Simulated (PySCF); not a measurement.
Species: `C[C@@H](Cl)C[SiH]1[SiH2][SiH2][SiH2]1`. The columns A, B, C and D hold Mulliken, IAO, Hirshfeld and ESP-fitted charges (e) of one PBE0/pcSseg-1 density (PySCF), in a shuffled order. Coordinates in Å (GFN2-xTB); the density's dipole moment is (-2.19, -0.40, 1.31) D.

```json
{"atom": "C1", "x": "-3.215", "y": "-0.314", "z": "-0.249", "A": "-0.617", "B": "-0.419", "C": "-0.180", "D": "-0.122"}
{"atom": "C2", "x": "-1.722", "y": "-0.442", "z": "-0.001", "A": "+0.158", "B": "-0.059", "C": "-0.335", "D": "+0.018"}
{"atom": "Cl3", "x": "-0.855", "y": "0.021", "z": "-1.512", "A": "-0.184", "B": "-0.121", "C": "-0.119", "D": "-0.004"}
{"atom": "C4", "x": "-1.226", "y": "0.411", "z": "1.144", "A": "-0.302", "B": "-0.509", "C": "-0.423", "D": "-0.163"}
{"atom": "Si5", "x": "0.690", "y": "0.403", "z": "1.333", "A": "+0.110", "B": "+0.316", "C": "+0.092", "D": "+0.168"}
{"atom": "Si6", "x": "1.793", "y": "-1.505", "z": "0.470", "A": "+0.094", "B": "+0.139", "C": "+0.089", "D": "+0.127"}
{"atom": "Si7", "x": "2.863", "y": "-0.140", "z": "-1.124", "A": "+0.094", "B": "+0.164", "C": "+0.028", "D": "+0.134"}
{"atom": "Si8", "x": "1.867", "y": "1.778", "z": "-0.187", "A": "+0.174", "B": "+0.153", "C": "+0.107", "D": "+0.124"}
{"atom": "H9", "x": "-3.523", "y": "-0.927", "z": "-1.094", "A": "+0.182", "B": "+0.154", "C": "+0.134", "D": "+0.044"}
{"atom": "H10", "x": "-3.758", "y": "-0.643", "z": "0.635", "A": "+0.177", "B": "+0.149", "C": "+0.123", "D": "+0.050"}
{"atom": "H11", "x": "-3.478", "y": "0.721", "z": "-0.455", "A": "+0.189", "B": "+0.150", "C": "+0.124", "D": "+0.043"}
{"atom": "H12", "x": "-1.454", "y": "-1.489", "z": "0.164", "A": "+0.122", "B": "+0.154", "C": "+0.177", "D": "+0.040"}
{"atom": "H13", "x": "-1.699", "y": "0.039", "z": "2.054", "A": "+0.129", "B": "+0.155", "C": "+0.151", "D": "+0.046"}
{"atom": "H14", "x": "-1.579", "y": "1.434", "z": "1.003", "A": "+0.124", "B": "+0.151", "C": "+0.152", "D": "+0.039"}
{"atom": "H15", "x": "0.837", "y": "0.701", "z": "2.774", "A": "-0.076", "B": "-0.090", "C": "-0.015", "D": "-0.080"}
{"atom": "H16", "x": "2.677", "y": "-2.178", "z": "1.433", "A": "-0.054", "B": "-0.082", "C": "-0.018", "D": "-0.078"}
{"atom": "H17", "x": "0.960", "y": "-2.616", "z": "-0.016", "A": "-0.068", "B": "-0.081", "C": "-0.022", "D": "-0.075"}
{"atom": "H18", "x": "2.553", "y": "-0.429", "z": "-2.529", "A": "-0.041", "B": "-0.076", "C": "-0.013", "D": "-0.075"}
{"atom": "H19", "x": "4.333", "y": "-0.177", "z": "-1.101", "A": "-0.064", "B": "-0.083", "C": "-0.019", "D": "-0.077"}
{"atom": "H20", "x": "2.818", "y": "2.687", "z": "0.474", "A": "-0.092", "B": "-0.089", "C": "-0.024", "D": "-0.081"}
{"atom": "H21", "x": "1.108", "y": "2.681", "z": "-1.059", "A": "-0.056", "B": "-0.075", "C": "-0.010", "D": "-0.076"}
```

Problem. Which column most likely holds the ESP-fitted charges?

Solution. A. Σ q r misses the density's dipole by 0.04 D (A), 1.19 D (D), 1.19 D (B), 1.70 D (C). Charges fitted to the outside potential are the only set here that is tied to the molecule's multipoles.

Problem. And the Hirshfeld charges?

Solution. D. The mean sizes are 0.079 e (D), 0.112 e (C), 0.148 e (A), 0.161 e (B), and Hirshfeld charges are commonly the smallest of these schemes.

As computed, A = ESP-fitted, B = IAO, C = Mulliken, D = Hirshfeld. Hydrogens on carbon: ESP-fitted +0.12 to +0.19, IAO +0.15 to +0.15, Mulliken +0.12 to +0.18, Hirshfeld +0.04 to +0.05 e.

The Hirshfeld scheme weights the molecular density at each point by an atom's share of the summed free-atom densities. The Mulliken scheme gives each basis function's population to the atom it is centred on and halves the overlap population of two atoms between them.

Isolated species at its GFN2-xTB geometry (one conformer only).

The run behind these numbers computed NMR shieldings as well. On one thread, Arm Neoverse N1 (aarch64), no GPU, shared host with 64 logical CPUs at a one-minute load of 61, this took 2.1 min of wall time (with the writing of density and orbital grids) and 1.1 GiB of memory at its peak.

Shape of the structure used: `[CH3:1][C@@H:2]([Cl:3])[CH2:4][SiH:5]1[SiH2:6][SiH2:7][SiH2:8]1`: C1–C2–C4–Si5 -174°, C2–C4–Si5–Si6 -25°.
